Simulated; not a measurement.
`O=C[SiH2][SiH2]F` + `CB(F)F` → `O=CCB(F)F` + `F[SiH2][SiH3]`  (formal exchange of groups at a C–Si bond)

Gas-phase electronic energies from the program, PBE0-D4/def2-TZVP geometries. CCSD(T)/CBS adds triple-zeta CCSD(T) − MP2 to the extrapolated MP2 energy (def2 sets, frozen cores). Functionals use def2-TZVPP. One conformer a species, not always the lowest.

| level | ΔE (kJ/mol) |
| --- | --- |
| B2PLYP | -3.4 |
| HF/CBS(def2) | -10.6 |

What does CCSD(T)/CBS give? (Best estimate.)

Computed: -1.6 kJ/mol. The listed levels differ from it by -1.8, -9.0 kJ/mol.

Largest T1 diagnostic among the species: 0.015.

In def2-TZVPP, CCSD(T) changes the Hartree–Fock value by +6.6 kJ/mol (the triples alone add +1.0 kJ/mol) and MP2 changes it by +5.6 kJ/mol.

CCSD(T)/CBS has its own doubt, a few kJ/mol and more with outer-core shells, so smaller differences from it don't rank the levels.

Wall-clock times of runs on species here: CCSD(T)/def2-TZVPP single point (4 runs), 13 s to 2.8 min each. They ran on 2 to 4 threads of Arm Neoverse V1 (where recorded). Some shared hosts; development build.
